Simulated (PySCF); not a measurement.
One of the candidates below gave these computed data.

All candidates are C6H9NS.

| technique | computed result |
| --- | --- |
| Dipole | 4.58 D [wB97X-D/def2-SVPD] |
| UV, first state | lowest singlet excitation: 5.13 eV (242 nm, f = 0.001) [TDDFT wB97X-D/def2-SVPD] |
| Polarisability | 91.2 au [wB97X-D/def2-SVPD] |
| Rotational structure | rotational constants A, B, C: 2.625, 1.321, 1.241 GHz [PBE0-D3(BJ)/def2-SVP] |
| UV, strongest line | among the 6 lowest singlet transitions: S3 at 6.40 eV (194 nm, f = 0.021) [TDDFT wB97X-D/def2-SVPD] |

The electronic properties come from PySCF, for the isolated species, density fitting. Levels stand in brackets. Geometry: PBE0-D3(BJ)/def2-SVP, one conformer, isolated molecule.

Problem. Which candidate is it?
A. `CC#CCN(C)C=S`
B. `CCCc1cncs1`
C. `C[C@@H]1CC[C@H](C#N)S1`
D. `C[C@@H](S)[C@@H]1C[C@H]1C#N`
E. `C#CCN(C)C(C)=S`

Solution. C. It is `C[C@@H]1CC[C@H](C#N)S1`. Numbering: `[CH3:1][C@@H:2]1[CH2:3][CH2:4][C@H:5]([C:6]#[N:7])[S:8]1`. Its formula, C6H9NS, gives 3 degrees of unsaturation: 1 ring and 2 π bonds in the structure found. The optimised geometry has point group C1 and is an asymmetric top.

The others, at the same levels:
- `C#CCN(C)C(C)=S` fails: its computed lowest singlet excitation is 3.49 eV (355 nm, f = 0.000) (against 5.13 eV), strongest line among the 6 lowest singlet transitions is S2 at 5.09 eV (243 nm, f = 0.274) (against S3 at 6.40 eV) and static isotropic polarisability is 104.0 au (against 91.2 au).
- `CCCc1cncs1` fails: its computed lowest singlet excitation is 5.49 eV (226 nm, f = 0.002) (against 5.13 eV), strongest line among the 6 lowest singlet transitions is S2 at 5.60 eV (221 nm, f = 0.143) (against S3 at 6.40 eV) and static isotropic polarisability is 93.2 au (against 91.2 au).
- `CC#CCN(C)C=S` fails: its computed lowest singlet excitation is 3.51 eV (353 nm, f = 0.000) (against 5.13 eV), strongest line among the 6 lowest singlet transitions is S2 at 5.18 eV (239 nm, f = 0.307) (against S3 at 6.40 eV) and static isotropic polarisability is 107.3 au (against 91.2 au).
- `C[C@@H](S)[C@@H]1C[C@H]1C#N` fails: its computed lowest singlet excitation is 5.63 eV (220 nm, f = 0.002) (against 5.13 eV), strongest line among the 6 lowest singlet transitions is S5 at 7.56 eV (164 nm, f = 0.113) (against S3 at 6.40 eV) and static isotropic polarisability is 94.8 au (against 91.2 au).

Each candidate is one conformer, not necessarily the lowest. Dipoles, sizes and rotational constants follow the conformer. The torsions of the flexible species, by atom-mapped SMILES:
- `[CH:1]#[C:2][CH2:3][N:4]([CH3:5])[C:6]([CH3:7])=[S:8]`: C2–C3–N4–C5 58°, C3–N4–C6–C7 179°
- `[CH3:1][CH2:2][CH2:3][c:4]1[cH:5][n:6][cH:7][s:8]1`: C1–C2–C3–C4 -60°, C2–C3–C4–C5 118°
- `[CH3:1][C:2]#[C:3][CH2:4][N:5]([CH3:6])[CH:7]=[S:8]`: C3–C4–N5–C6 62°, C4–N5–C7–S8 -1°
- `[CH3:1][C@@H:2]([SH:3])[C@@H:4]1[CH2:5][C@H:6]1[C:7]#[N:8]`: C1–C2–C4–C5 154°, H–S3–C2–C1 61°

The conformers of `C[C@@H]1CC[C@H](C#N)S1` aren't listed.

Wall time of the runs with 17 atoms in the input: TDDFT wB97X-D/def2-SVPD (5 runs), 82 s to 2.9 min each; PBE0-D3(BJ)/def2-SVP geometry optimisation, 4.6 min. They ran on one thread (processor not recorded). Each time covers all that its run computed.
